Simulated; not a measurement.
The gradient vanishes at this geometry of ClGeH2 (charge -1), reached from a start meant as [GeH2Cl]−, here in pieces GeH2 + Cl.

```xyz
4

Ge    -0.5194     0.0000    -0.3670
Cl    -0.3018     0.0000     2.6392
H     -0.2612     0.0000    -2.0616
H      1.0824     0.0000    -0.2107
```
Charge -1, spin multiplicity 1.

Task: Minimum or saddle, according to PBE/def2-TZVPD, restricted?

Result: First-order saddle, 604i cm⁻¹. Vibrational wavenumbers (cm⁻¹): 604i, 100, 288, 885, 1459, 1833. The lowest imaginary mode moves mainly H3. Stepping along it and relaxing lowers the energy by 35.6 kcal/mol: it rearranges (formed Ge1–Cl2), and the centre is pyramidal, angles summing to 279°, SMILES [Cl][GeH2-], and the point group is then Cs (minimum). At the first point: Which piece holds the charge is not read from the run.
